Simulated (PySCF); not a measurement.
C2H9BO, neutral, multiplicity 1. Atoms are numbered in the order given.

```xyz
13

B      1.5886     0.0774     0.0000
H      2.0032    -0.4273     1.0278
H      2.0032    -0.4273    -1.0278
H      1.5784     1.3036     0.0000
C     -0.6942     0.0688    -1.1938
O     -0.0104    -0.3274     0.0000
C     -0.6942     0.0688     1.1938
H     -0.7259     1.1692    -1.2618
H     -0.1202    -0.3391    -2.0326
H     -1.7110    -0.3510    -1.1768
H     -1.7110    -0.3510     1.1768
H     -0.7259     1.1692     1.2618
H     -0.1202    -0.3391     2.0326
```

The structure is a stationary point at r2SCAN-D4/def2-SVP. The structure was generated by enumeration; whether it is a known compound was not checked.

These are r2SCAN-D4/def2-SVP (PySCF) values and carry that method's errors.

Frequencies are harmonic and unscaled.

Computed vibrational spectrum:
```tsv
mode	ν (cm⁻¹)	IR (km/mol)	Raman (Å⁴/amu)	depolarisation	moving atoms (share of kinetic energy)
1	155	0.5	0.0	–	H 98 %
2	214	1.4	0.4	0.72	H 84 %
3	216	1.0	0.2	0.75	H 89 %, C 9 %
4	292	6.2	0.8	0.49	H 44 %, O 39 %, C 12 %
5	350	7.5	0.1	0.75	H 43 %, C 26 %, B 20 %, O 11 %
6	399	0.6	0.3	0.74	C 37 %, H 35 %, B 21 %
7	563	53.9	2.3	0.23	B 43 %, O 29 %, H 17 %, C 12 %
8	912	0.1	10.4	0.75	H 78 %, B 14 %
9	915	70.2	12.2	0.50	H 44 %, C 36 %, O 14 %
10	931	71.0	10.1	0.51	H 57 %, C 17 %, O 16 %, B 9 %
11	1079	57.8	6.2	0.75	H 44 %, C 34 %, O 21 %
12	1148	4.3	3.3	0.75	H 80 %, C 18 %
13	1151	4.0	10.2	0.75	H 93 %
14	1157	9.9	3.2	0.75	H 90 %, B 8 %
15	1173	98.5	3.6	0.73	H 87 %, B 9 %
16	1196	58.8	3.6	0.75	H 44 %, O 32 %, C 23 %
17	1203	9.5	1.5	0.72	H 71 %, C 17 %, O 12 %
18	1261	0.2	2.6	0.25	H 59 %, C 23 %, O 18 %
19	1424	1.8	3.6	0.75	H 90 %
20	1444	12.8	7.8	0.75	H 96 %
21	1447	10.0	10.4	0.71	H 92 %
22	1463	3.9	17.4	0.75	H 97 %
23	1471	16.9	2.7	0.64	H 90 %, C 9 %
24	1480	19.6	10.8	0.74	H 96 %
25	2427	77.5	134.4	0.03	H 98 %
26	2515	209.6	58.0	0.38	H 90 %, B 10 %
27	2550	207.3	54.2	0.75	H 89 %, B 11 %
28	3030	23.0	2.0	0.75	H 97 %
29	3036	34.7	214.6	0.02	H 97 %
30	3138	34.1	109.7	0.62	H 90 %, C 10 %
31	3140	0.2	11.1	0.75	H 90 %, C 10 %
32	3205	0.9	41.1	0.75	H 90 %, C 10 %
33	3205	1.5	57.2	0.60	H 90 %, C 10 %
```
